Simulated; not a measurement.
The gold ion Au64+, 15 electrons, occupied as [Ne] 3p5 (not the ground configuration). Method: scalar-relativistic Kohn-Sham, LDA (Slater exchange, Perdew-Wang correlation), spin-unpolarised, spherical densities, point nucleus; computed with a radial shooting solver on a logarithmic mesh with Libxc functionals.

Normalised radial functions P(r) = r R(r), r in bohr:

```
   r/bohr * 1s, o 2s (the largest magnitude, 6.81, reaches the edge; | marks zero, & curves that meet)
 0.001088                             |  o     *
 0.001499                             |   o      *
 0.002081                             |    o        *
 0.002865                             |     o          *
 0.003946                             |      o            *
 0.005434                             |       o              *
 0.007483                             |       o                 *
  0.01039                             |       o                  *
  0.01431                             |    o                    *
   0.0197                             |o                    *
  0.02713                        o    |               *
  0.03766                  o          |        *
  0.05186              o              |   *
  0.07142              o              |*
  0.09836                   o         *
   0.1365                        o    *
    0.188                            o*
    0.259                             &
   0.3566                             &
    0.495                             &
```

1s: eigenvalue -86057 eV, 0 radial nodes, <r> = 0.0169 bohr, 90 % of the charge inside 0.0308 bohr. 2s: eigenvalue -19370.4 eV, 1 radial node at r = 0.0212 bohr, <r> = 0.0704 bohr, 90 % of the charge inside 0.109 bohr.

The calculation behind this took 0.08 s (wall time) on one thread (processor not recorded).
